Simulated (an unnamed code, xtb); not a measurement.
Final energies of Si(OH)4, multiplicity 1 in kcal/mol relative to the start "square pyramidal with the centre at the apex", each level at its own relaxed geometry (xtb for GFN2-xTB, else the unnamed code in def2-TZVP; the unnamed code runs restricted). Saddle points were followed down their imaginary modes. A few starts can't show that the lowest structure is among them.

The structure taken as zero, at PBE0/def2-TZVP:

```xyz
9

Si     0.0001     0.0002     0.0000
O      1.4765    -0.1443    -0.6786
H      2.1958    -0.3830    -0.0924
O     -0.3036     1.4173     0.7487
H     -0.5688     2.1489     0.1897
O     -1.0791    -0.1167    -1.2177
H     -0.8665    -0.7318    -1.9209
O     -0.0933    -1.1555     1.1475
H     -0.7615    -1.0349     1.8235
```
Charge 0, spin multiplicity 1.

Some of these ends are very flat (a mode under 20 cm⁻¹), so their symmetry is not resolved and earns no star.

```json
[
 {"start": "square planar", "ends at PBE0 as": "same bonds, four-coordinate with largest angles of 113° and 113° (D2d); against the zero: another conformation, H–O–Si–O torsions 58° against 37/81°", "GFN2-xTB": "0.0", "PBE": "1.8", "PBE0": "…"},
 {"start": "square pyramidal with the centre at the apex", "ends at PBE0 as": "same bonds, tetrahedral (S4)", "GFN2-xTB": "0.0", "PBE": "0.0", "PBE0": "0.0"}
]
```

Task: Estimate the withheld PBE0 energies.

Result: 
- square planar, PBE0: 2.0
